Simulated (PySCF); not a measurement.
Bonds (- single, = double, # triple, : aromatic): C1-C2, C2-C3, C3=N4, N4-Si5, Si5-N6, C3-C7, C7-F8, C7-F9, C7-F10. C1 carries H11, H12, H13; C2 carries H14, H15; Si5 carries H16, H17; N6 carries H18, H19. Stereochemistry as in CC/C(=N\[SiH2]N)C(F)(F)F.

PySCF 2.14.0 with density-fitted response routines calculation with shieldings: GIAO PBE0/pcSseg-1 and geometry from GFN2-xTB; averaged over atoms made equivalent by symmetry, fast rotation or ring inversion, gas phase, single conformer, non-relativistic Hamiltonian.

Referencing at the same level of theory: TMS for 13C (186.93 ppm), 1H (31.72 ppm), 29Si (349.16 ppm); 15N (267.73 ppm) vs NH3; 19F (170.95 ppm) against CFCl3.

```json
{"atoms": "H11/H12/H13", "nucleus": "1H", "count": "3", "δ (ppm)": "1.21"}
{"atoms": "F8/F9/F10", "nucleus": "19F", "count": "3", "δ (ppm)": "-91.4"}
{"atoms": "C7", "nucleus": "13C", "count": "1", "δ (ppm)": "127.8"}
{"atoms": "H16/H17", "nucleus": "1H", "count": "2", "δ (ppm)": "5.50"}
{"atoms": "H14/H15", "nucleus": "1H", "count": "2", "δ (ppm)": "?"}
{"atoms": "H18/H19", "nucleus": "1H", "count": "2", "δ (ppm)": "?"}
{"atoms": "N6", "nucleus": "15N", "count": "1", "δ (ppm)": "10.5"}
{"atoms": "N4", "nucleus": "15N", "count": "1", "δ (ppm)": "?"}
{"atoms": "C2", "nucleus": "13C", "count": "1", "δ (ppm)": "31.9"}
{"atoms": "C1", "nucleus": "13C", "count": "1", "δ (ppm)": "?"}
{"atoms": "Si5", "nucleus": "29Si", "count": "1", "δ (ppm)": "-44.4"}
{"atoms": "C3", "nucleus": "13C", "count": "1", "δ (ppm)": "175.4"}
```

Task: Fill in the missing shifts.

Result: 
- C1: 15.8 ppm, methyl carbon; a saturated carbon with 1 carbon neighbour and no heteroatom attached
- H14/H15: 2.55 ppm, hydrogen on an sp3 CH2
- H18/H19: 0.37 ppm, hydrogen on a nitrogen bonded to Si; labile proton, position sensitive to the medium
- N4: 378.0 ppm, imine nitrogen

OH/NH shifts are gas-phase values; hydrogen bonding in solution moves them, usually downfield. Shifts are as computed. Against solution values, carbons near 30 ppm lie about +3 ppm off and those near 130 ppm about +5 ppm. Of 1211 compounds with measured shifts, 218 miss one by over three times the rms of a fit or turn the order of signals round; such compounds aren't used in these exercises. Unscaled 19F shifts against computed CFCl3 carry errors that often reach 10 to 50 ppm. Experimental scales use liquid or dissolved standards, which lie at an offset from isolated NH3 (liquid NH3: subtract about 20 ppm). Unscaled 15N shifts of sp2 nitrogen come out 20 to 40 ppm too high even then.

Time and hardware: the PBE0/pcSseg-1 NMR shielding run behind this (19 atoms in its input) needed 83 s (wall time) on one thread of Arm Neoverse N1, with a peak memory of 1.1 GiB. The host was shared, so the time is rough.
